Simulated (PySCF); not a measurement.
# Polarisability and C₆ of Rn²⁺ (radon, charge +2)

[Xe] 4f14 5d10 6s2 6p4, high-spin 3P determinant. Calculation: PySCF 2.14, in def2-QZVPPD with the def2 core potential (60 electrons); scalar relativity through the core potential. Coupled (time-dependent) response in atomic units; α is the mean over directions.

```csv
method,mean α (bohr³),"α xx, yy, zz",C₆ (like pair),S(−4)
wB97X,15.34,"14.97, 16.08, 14.97",131.4,35.78
```

S(−4) is the Cauchy moment in α(ω) = α(0) + S(−4) ω² + …

Spin-orbit coupling is absent.

α(iu) at wB97X:

| u (hartree) | α(iu) (bohr³) |
| --- | --- |
| 0 | 15.34 |
| 0.0500 | 15.25 |
| 0.100 | 15.00 |
| 0.200 | 14.05 |
| 0.300 | 12.76 |
| 0.500 | 10.01 |
| 0.750 | 7.289 |
| 1.00 | 5.478 |
| 1.50 | 3.470 |
| 2.00 | 2.451 |
| 3.00 | 1.452 |
| 5.00 | 0.6890 |

For an ion, C₆ is the dispersion term alone; charge-induced terms of lower order in 1/R come first.

The components differ because the open shell of this determinant is not spherical; for a pure term their mean is the scalar polarisability.

Energies and moments cover only the electrons outside the core potential. Spin-orbit coupling is strong in this species (close to jj coupling), so the high-spin LS determinant is a model state, not a physical level.
